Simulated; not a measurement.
System: CH₈ClNSi₂, net charge 0, singlet state. 
Structure (B3LYP-D3(BJ)/def2-TZVP minimum search):
```
N
H 1 1.0121
Si 1 1.7175 2 113.86
Si 1 1.7354 2 115.04 3 167.18
H 3 1.4760 1 107.47 2 -24.70
H 4 1.4779 1 107.34 2 -178.44
H 4 1.4823 6 109.61 1 120.16
H 4 1.4825 6 109.26 7 117.87
C 3 1.8566 5 113.03 1 124.16
H 9 1.0905 3 111.19 5 176.61
H 9 1.0911 10 107.94 3 120.83
H 9 1.0919 10 108.47 11 117.56
Cl 3 2.0880 5 105.68 1 -119.20
```

Computed values are from the program. Correlated levels leave the core frozen unless marked. UHF or UKS for open shells. No spin-orbit coupling. Non-relativistic. CBS marks a two-point X^-3 extrapolation of the correlation energy; Hartree-Fock from the larger set. [CCSD(T)-MP2]/basis is that difference in the basis named.

```yaml
atomisation energy De: 1070.6 kcal/mol at CCSD(T)/CBS(cc-pV(T+d)Z,cc-pV(Q+d)Z)
vertical ionisation energy (to the doublet): 10.17 eV at RI-MP2/CBS(aug-cc-pV(T+d)Z,aug-cc-pV(Q+d)Z)+[CCSD(T)-MP2]/aug-cc-pV(T+d)Z
vertical_triplet_singlet_gap: 6.38 eV at RI-MP2/CBS(aug-cc-pV(T+d)Z,aug-cc-pV(Q+d)Z)+[CCSD(T)-MP2]/aug-cc-pV(T+d)Z
total_energy: -1135.6115 Eh at CCSD(T)/CBS(cc-pV(T+d)Z,cc-pV(Q+d)Z)
dipole_moment: 1.92 D at CCSD(T)/aug-cc-pV(D+d)Z
T1 diagnostic: 0.010 at CCSD/cc-pV(Q+d)Z
```
